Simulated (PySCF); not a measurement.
Several species in one continuum solvent.

All values: CAM-B3LYP/def2-SVPD (PySCF, non-relativistic), each on one gas-phase PBE0-D3(BJ)/def2-SVP geometry that isn't relaxed in the solvent. The solvent is an IEF-PCM continuum (cavity from Bondi-type radii × 1.2). Only the electrostatic response of the medium enters. Spin–orbit coupling is left out although an atom past zinc is present.

Question: Order them by E(solvent) − E(gas) in cyclohexane (ε = 2.017), most negative first (kJ/mol).
A. `[CH2:1]=[CH:2][GeH:3]1[CH2:4][CH2:5][CH2:6]1` with C1–C2–Ge3–C4 135°, C2–Ge3–C4–C5 133°, Ge3–C4–C5–C6 -22°, C4–C5–C6–Ge3 22°, C2–Ge3–C6–C5 -133°
B. `[O:1]=[C:2]([OH:3])[GeH:4]1[CH2:5][CH2:6][CH2:7]1` with O1–C2–O3–H 0°, O1–C2–Ge4–C5 39°, C2–Ge4–C5–C6 -87°, Ge4–C5–C6–C7 -23°, C5–C6–C7–Ge4 23°, C2–Ge4–C7–C6 87°
C. `[O:1]=[C:2]=[CH:3][OH:4]` with C2–C3–O4–H -106°

Answer: B (-9.8), C (-8.7), A (-2.2).

| SMILES | charge | ΔE (kJ/mol) | polarisation term (kJ/mol) | HOMO shift (eV) | dipole gas (D) | dipole solvent (D) | atoms | lowest singlet, gas (eV) | lowest singlet, solvent (eV) |
| --- | --- | --- | --- | --- | --- | --- | --- | --- | --- |
| O=[C](O)[GeH]1[CH2]C[CH2]1 | 0 | -9.8 | -10.3 | +0.03 | 1.33 | 1.52 | 15 | 5.08 | 5.10 |
| O=C=CO | 0 | -8.7 | -9.3 | +0.06 | 2.15 | 2.38 | 6 | 3.01 | 3.00 |
| C=[CH][GeH]1[CH2]C[CH2]1 | 0 | -2.2 | -2.3 | +0.05 | 0.48 | 0.53 | 16 | 6.19 | 6.17 |

The polarisation term is half the interaction of the solute with the induced surface charges. Singlets are vertical TDDFT energies (frozen core, non-equilibrium response), the lowest in each medium.

Cost: 6 timed runs behind this (TDDFT CAM-B3LYP/def2-SVPD; inputs of 6 to 16 atoms) took 4.4 s to 4.3 min of wall time each (median 46 s), on one thread of Arm Neoverse V1. The hosts were shared with other jobs, which can slow a run.
